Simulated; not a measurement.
`BC([SiH3])C#C` + `CC(N)=O` → `BNC(C)=O` + `C#CC[SiH3]`  (ligand exchange at a B–C bond)

Gas-phase electronic energies from the program, PBE0-D4/def2-TZVP geometries. CBS: MP2 limit from def2 TZ/QZ plus the TZ coupled-cluster correction, frozen cores. Functionals use def2-TZVPP. One conformer a species, not always the lowest.

```
        level  ΔE (kJ/mol)
    r2SCAN-D4        -92.9
HF/def2-TZVPP       -108.6
```

Question: What does CCSD(T)/CBS give? (Best estimate.)

Answer: The calculation gave: -97.9 kJ/mol. The listed levels differ from it by 5.0, -10.7 kJ/mol.

Largest T1 diagnostic among the species: 0.015.

In def2-TZVPP, CCSD(T) changes the Hartree–Fock value by +7.9 kJ/mol (the triples alone add +1.3 kJ/mol) and MP2 changes it by +12.0 kJ/mol. The D4 term adds +3.5 kJ/mol with B3LYP and +1.9 kJ/mol with PBE0; it sums over pairs of atoms, weighted by their polarisabilities, and B3LYP, whose exchange is more repulsive, gets the larger term.

B3LYP here is the variant with VWN-RPA as its local correlation; programs differ in this.

CCSD(T)/CBS has its own doubt, a few kJ/mol and more with outer-core shells, so smaller differences from it don't rank the levels.

Wall times of runs on species here (9 to 12 atoms): PBE0-D4/def2-TZVPP single point (4 runs), 1.1 to 2.4 s each; PBE0-D4/def2-TZVP vibrational analysis (2 runs), 54 s to 1.9 min each. They ran on 2 to 4 threads of various AMD EPYC and Arm Neoverse processors. The hosts were shared, and the program was a development build.
